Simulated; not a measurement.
The same ligand exchange along the group F, Cl, Br, I.

Calculated with an electronic-structure code (gas phase, PBE0-D4/def2-TZVP geometries, no zero-point term in ΔE). CCSD(T)/CBS adds triple-zeta CCSD(T) − MP2 to the extrapolated MP2 energy (def2 sets, frozen cores). This one scheme is used for every species. DFT in def2-TZVPP. Elements past krypton have def2 core potentials. For Br, Ge, I outer-core shells are correlated without core-valence functions, which leaves a few kJ/mol of doubt a bond. Scalar relativity is left out up to krypton. One conformer a species, not always the lowest.

```tsv
reaction	CCSD(T)/CBS(def2) (kJ/mol)
`[CH3][GeH2][F]` + `C[SiH2]O` → `C[SiH2][O][GeH2][CH3]` + H–F	13
`[CH3][GeH2][Cl]` + `C[SiH2]O` → `C[SiH2][O][GeH2][CH3]` + HCl	32
`[CH3][GeH2][Br]` + `C[SiH2]O` → `C[SiH2][O][GeH2][CH3]` + HBr	42
`[CH3][GeH2][I]` + `C[SiH2]O` → `C[SiH2][O][GeH2][CH3]` + HI	?
```

(1) Fill in the missing values. (An estimate is asked.)

Largest T1 diagnostic: 0.011, for `[CH3][GeH2][F]`.

Results:

(1) The program gave: `[CH3][GeH2][I]` + `C[SiH2]O` → `C[SiH2][O][GeH2][CH3]` + HI: +46.7 kJ/mol.

Wall-clock times of runs on species here: PBE0-D4/def2-TZVP vibrational analysis (9 runs), 1.2 s to 2.1 min each. They ran on 2 to 4 threads of various AMD EPYC, Arm Neoverse and Intel Xeon processors (where recorded). Some shared hosts; development build.
